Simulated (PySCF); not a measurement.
C₄F₅, charge +1, singlet, geometry from GFN2-xTB of the parent state (a state made from the parent by changing its charge); PBE/STO-3G (PySCF).

The PySCF input:
```python
from pyscf import gto, scf, dft

mol = gto.Mole()
mol.atom = '''
    F     3.105387   -0.155701    0.756500
    C     2.249396   -0.206550   -0.245340
    F     2.850286   -0.395806   -1.403874
    C     0.908956   -0.082459   -0.101175
    C    -0.299175    0.037237    0.029529
    C    -1.738242    0.161569    0.189555
    F    -2.066030    0.478724    1.447784
    F    -2.253936    1.111153   -0.606033
    F    -2.382997   -0.978235   -0.109422
'''
mol.basis = 'sto-3g'
mol.charge = 1
mol.spin = 0
mol.verbose = 5
mol.build()

mf = dft.RKS(mol)
mf.xc = 'pbe'
mf.kernel()
```

Output, abridged:

```
PySCF version 2.14.0

[INPUT] verbose = 5
[INPUT] max_memory = 4000
[INPUT] num. atoms = 9
[INPUT] num. electrons = 68
[INPUT] charge = 1
[INPUT] spin (= nelec alpha-beta = 2S) = 0
[INPUT] symmetry False subgroup None
[INPUT] Mole.unit = angstrom
[INPUT] Symbol           X                Y                Z      unit          X                Y                Z       unit  Magmom
[...]
[INPUT] ---------------- BASIS SET ----------------
[INPUT] l, kappa, [nprim/nctr], expnt,             c_1 c_2 ...
[INPUT] F
[...]
                                30.360812         0.53532814
                                8.2168207         0.44463454
[...]
                                1.5022812         0.39951283
                                0.4885885         0.70011547
[...]
                                1.5022812         0.60768372
                                0.4885885         0.39195739
[INPUT] C
[...]
                                13.045096         0.53532814
                                3.5305122         0.44463454
[...]
                                0.6834831         0.39951283
                                0.2222899         0.70011547
[...]
                                0.6834831         0.60768372
                                0.2222899         0.39195739

nuclear repulsion = 427.923464654377
number of shells = 27
number of NR pGTOs = 135
number of NR cGTOs = 45
basis = sto-3g
ecp = {}

******** <class 'pyscf.dft.rks.RKS'> ********
method = RKS
initial guess = minao
damping factor = 0
level_shift factor = 0
DIIS = <class 'pyscf.scf.diis.CDIIS'>
diis_start_cycle = 1
diis_space = 8
diis_damp = 0
SCF conv_tol = 1e-09
SCF conv_tol_grad = None
SCF max_cycles = 50
direct_scf = True
direct_scf_tol = 1e-13
XC library pyscf.dft.libxc version 7.1.2
    S. Lehtola, C. Steigemann, M. J. T. Oliveira, and M. A. L. Marques,  SoftwareX 7, 1–5 (2018)
XC functionals = pbe
    J. P. Perdew, K. Burke, and M. Ernzerhof,  Phys. Rev. Lett. 77, 3865 (1996)
    J. P. Perdew, K. Burke, and M. Ernzerhof,  Phys. Rev. Lett. 78, 1396 (1997)
    J. P. Perdew, K. Burke, and M. Ernzerhof,  Phys. Rev. Lett. 77, 3865 (1996)
    J. P. Perdew, K. Burke, and M. Ernzerhof,  Phys. Rev. Lett. 78, 1396 (1997)
radial grids:
    Treutler-Ahlrichs [JCP 102, 346 (1995); DOI:10.1063/1.469408] (M4) radial grids

becke partition: Becke, JCP 88, 2547 (1988); DOI:10.1063/1.454033
pruning grids: <function nwchem_prune>
grids dens level: 3
symmetrized grids: False
atomic radii adjust function: <function treutler_atomic_radii_adjust>
small_rho_cutoff = 0
Set gradient conv threshold to 3.16228e-05
Initial guess from minao.
atom F rad-grids = 75, ang-grids = [ 50  50  50  50  50  50  50  50  50  50  50  50  50  50  50  50  50  50
  50  50  50  50  86  86  86  86  86  86  86  86  86 266 266 266 266 266
 266 302 302 302 302 302 302 302 302 302 302 302 302 302 302 302 302 302
 302 302 266 266 266 266 266 266 266 266 266 266 266 266 266 266 266 266
 266 266 266]
atom C rad-grids = 75, ang-grids = [ 50  50  50  50  50  50  50  50  50  50  50  50  50  50  50  50  50  50
  50  50  50  50  86  86  86  86  86  86  86  86  86  86 266 266 266 266
 266 266 302 302 302 302 302 302 302 302 302 302 302 302 302 302 302 302
 302 302 302 302 266 266 266 266 266 266 266 266 266 266 266 266 266 266
 266 266 266]
tot_boxes 2808, boxes in each direction [16 10 11]
Padding 2 grids
tot grids = 127784
nelec by numeric integration = 68.10728615172624
E1 = -1733.8053291271005  E2 = 662.505893808753  Ecoul = 735.4949005890962  Exc = -72.98900678034335
init E= -643.375970663971
cond(S) = 14.339075872900656
[...]
  mo_energy =
[-2.43284160e+01 -2.43275505e+01 -2.43272565e+01 -2.43212148e+01
 -2.43210385e+01 -9.84381276e+00 -9.83869644e+00 -9.80210964e+00
 -9.79071752e+00 -1.30114064e+00 -1.27113635e+00 -1.23420384e+00
 -1.23277891e+00 -1.22851960e+00 -8.47216184e-01 -7.45961800e-01
 -7.00647169e-01 -6.17542234e-01 -5.91695417e-01 -5.90184538e-01
[...]
  -0.64236096  -0.60156581  -0.59877009  -0.52372602  -0.51584486
  -0.50701519  -0.48380718  -0.47001977  -0.4040498   -0.40320977
  -0.39059722  -0.37994943  -0.3724505   -0.36167885  -0.32604605
  -0.21198543  -0.11970621  -0.06930475   0.03459085   0.05439092
   0.10123438   0.11828625   0.1247913    0.20620321   0.74460569]
nelec by numeric integration = 68.00001695865917
E1 = -1727.3037964105897  E2 = 657.8590225583389  Ecoul = 730.7877130532223  Exc = -72.92869049488343
cycle= 12 E= -641.521309197874  delta_E= -9.64e-07  |g|= 0.000164  |ddm|= 0.00374
[...]
  mo_energy =
[-24.41264146 -24.41245999 -24.22963553 -24.22647225 -24.2171527
 -10.21258085 -10.16183195 -10.01949001 -10.00564248  -1.41609722
  -1.35384531  -1.32608688  -1.22516274  -1.2220289   -0.95407327
  -0.877076    -0.78461144  -0.7272923   -0.69039386  -0.65371274
  -0.64237079  -0.60157546  -0.59878111  -0.52370142  -0.51582389
  -0.50699537  -0.48380111  -0.47001279  -0.40406098  -0.40321306
  -0.39060416  -0.37995885  -0.3724547   -0.36168302  -0.32604617
  -0.21198246  -0.11970722  -0.06930105   0.03458301   0.05438369
   0.10121946   0.11827227   0.12478244   0.20619479   0.74460882]
nelec by numeric integration = 68.00001695873559
E1 = -1727.3038918962843  E2 = 657.8591180347682  Ecoul = 730.7877448133358  Exc = -72.92862677856766
cycle= 13 E= -641.521309207139  delta_E= -9.27e-09  |g|= 7.48e-05  |ddm|= 0.000342
[...]
  mo_energy =
[-24.41264365 -24.41246289 -24.22964168 -24.22647468 -24.21716536
 -10.21256491 -10.16181009 -10.01949314 -10.00564198  -1.41609452
  -1.35384362  -1.32608502  -1.22516193  -1.22203042  -0.95407085
  -0.87707287  -0.78460959  -0.72729046  -0.69039271  -0.65370891
  -0.64236983  -0.60157392  -0.59878156  -0.52370147  -0.51582385
  -0.50699553  -0.48380108  -0.47001309  -0.40406303  -0.4032153
  -0.39060612  -0.37996018  -0.37245884  -0.36168606  -0.32604359
  -0.21198167  -0.11970505  -0.06929673   0.03458731   0.05438862
   0.10122445   0.11827726   0.12478645   0.20620031   0.74461001]
nelec by numeric integration = 68.00001695872506
E1 = -1727.3039158291676  E2 = 657.8591419663613  Ecoul = 730.7877995926516  Exc = -72.92865762629025
cycle= 14 E= -641.52130920843  delta_E= -1.29e-09  |g|= 3.16e-05  |ddm|= 0.000131
[...]
  mo_energy =
[-24.41264713 -24.41246571 -24.229642   -24.22647071 -24.21714922
 -10.212568   -10.16180399 -10.01949873 -10.00564835  -1.41609697
  -1.35384613  -1.32608011  -1.22515957  -1.22202255  -0.95407477
  -0.87707504  -0.78461094  -0.72729333  -0.6903957   -0.65371171
  -0.6423659   -0.60157135  -0.5987763   -0.52370405  -0.5158266
  -0.5069982   -0.4838043   -0.47001577  -0.40406025  -0.40321036
  -0.39060195  -0.37995714  -0.37245135  -0.3616805   -0.32604605
  -0.2119843   -0.11970813  -0.06929955   0.0345861    0.05438848
   0.10122709   0.11828174   0.12478933   0.20619769   0.74460567]
nelec by numeric integration = 68.00001695871629
E1 = -1727.303835442294  E2 = 657.8590615794523  Ecoul = 730.787707080816  Exc = -72.9286455013637
cycle= 15 E= -641.521309208465  delta_E= -3.55e-11  |g|= 2.86e-05  |ddm|= 0.000137
[...]
  mo_energy =
[-24.41264059 -24.41245886 -24.2296446  -24.22647719 -24.21717533
 -10.21255679 -10.16181893 -10.01948871 -10.00563996  -1.41609057
  -1.35383992  -1.32608964  -1.2251652   -1.2220362   -0.95406811
  -0.87707164  -0.78460963  -0.72728726  -0.6903893   -0.6537049
  -0.64237374  -0.60157711  -0.59878618  -0.52369816  -0.51582072
  -0.50699264  -0.48379934  -0.47001159  -0.40406622  -0.40321936
  -0.39060959  -0.37996314  -0.37246415  -0.36169053  -0.32604065
  -0.21198     -0.11970312  -0.06929274   0.03458745   0.05438955
   0.10122063   0.11827278   0.12478396   0.20620255   0.74461228]
nelec by numeric integration = 68.00001695872717
E1 = -1727.3039938077745  E2 = 657.8592199475144  Ecoul = 730.7878871165998  Exc = -72.92866716908543
Extra cycle  E= -641.521309205884  delta_E= 2.58e-09  |g|= 7.98e-05  |ddm|= 0.000254
converged SCF energy = -641.521309205884
```
